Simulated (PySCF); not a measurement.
Constitutional and geometric isomers with formula C2H7BO. All species are isolated molecules in the gas phase. One relaxed conformer stands for each flexible species; it need not be the lowest. Strings in code marks are SMILES.

The numbers are results of PBE0-D4/def2-TZVP (PySCF 2.14.0), not measurements. All candidates: neutral, multiplicity 1. Excitations are Tamm–Dancoff values on a coarser integration grid. The basis has no diffuse functions, so Rydberg states are missing or too high.

```json
{
  "HOMO": "-8.37 eV",
  "S1 excitation (TDA)": "6.75 eV",
  "HOMO–LUMO gap": "8.62 eV"
}
```

Name which member has these values.
(A) `BCOC`
(B) `B[C@@H](C)O`
(C) `BOCC` (B–O–C–C torsion 115°)
(D) `CBOC` (C–B–O–C torsion 180°)

D, `CBOC` (C–B–O–C torsion 180°). The others give `BCOC`: -7.53 eV, 5.00 eV, 6.17 eV; `B[C@@H](C)O`: -7.76 eV, 4.79 eV, 6.16 eV; `BOCC` (B–O–C–C torsion 115°): -8.52 eV, 6.33 eV, 8.22 eV
